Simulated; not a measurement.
Results of a calculation; reference values are marked as such.
All-electron atom: the astatine ion At40+ in [Kr] 4d9.

Level of theory: scalar-relativistic Kohn-Sham, PBE, spin-polarised, spherical densities, finite nucleus; open shells are filled with parallel spins first (spin-orbit coupling, left out, can overturn this in heavy ions); Fermi nuclear charge, rms radius 5.5391 fm (a radial shooting solver on a logarithmic mesh with Libxc functionals).

Energy parts (eV):
total: -595833.91
kinetic: 683912.10
electron-nucleus: -1411741.29
Hartree: 141255.15
exchange-correlation: -9259.87

Orbitals (lengths in bohr, moments of r in powers of bohr; <r^-3> diverges for s and p1/2; r(max) is where P^2 peaks):
orbital,occ.,eigenvalue (eV),r(max),<r^-3>
1s up,1,-97580.72,0.009303,-
1s down,1,-97580.70,0.009303,-
2s up,1,-19109.66,0.05434,-
2s down,1,-19108.42,0.05434,-
2p up,3,-16517.04,0.04556,34160
2p down,3,-16516.00,0.04556,34160
3s up,1,-5952.683,0.1529,-
3s down,1,-5952.095,0.1529,-
3p up,3,-5214.399,0.1537,8169
3p down,3,-5213.744,0.1537,8169
3d up,5,-4503.875,0.1253,966.6
3d down,5,-4502.859,0.1253,966.4
4s up,1,-2540.865,0.3311,-
4s down,1,-2538.180,0.3311,-
4p up,3,-2276.966,0.3459,2504
4p down,3,-2274.339,0.3459,2503
4d up,5,-1998.780,0.3421,286.4
4d down,4,-1996.142,0.3421,286.3

The highest occupied level is 4d down at -1996.1 eV. Spin moment in Bohr magnetons: 1. Summed over all electrons, <r^2> = 2.987 bohr^2, which gives a Langevin (diamagnetic) susceptibility term of -2.37 x 10^-6 cm^3/mol.

Timing: the calculation behind this took 0.24 s on one thread (processor not recorded).
